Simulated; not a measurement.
The gradient vanishes at this geometry of SiBr2 (point group D∞h).

```xyz
3

Si     0.0000     0.0000     0.0000
Br     0.0000     0.0000     2.3737
Br     0.0000     0.0000    -2.3737
```
Charge 0, spin multiplicity 1.

Is this stationary point a minimum or a saddle point for PBE0/def2-TZVP, restricted? Give the evidence from the Hessian.

Saddle of order 2, 204i, 204i cm⁻¹. Modes (cm⁻¹): 204i, 204i, 189, 351. The lowest imaginary mode moves mainly Si1. Stepping along it and relaxing lowers the energy by 39.5 kcal/mol: the bonds are kept, in a shape that is bent, 102° (that point against this one: Br–Si 2.25 against 2.37 Å; sorted bond angles differing by up to 78°), and the point group is then C2v (minimum).
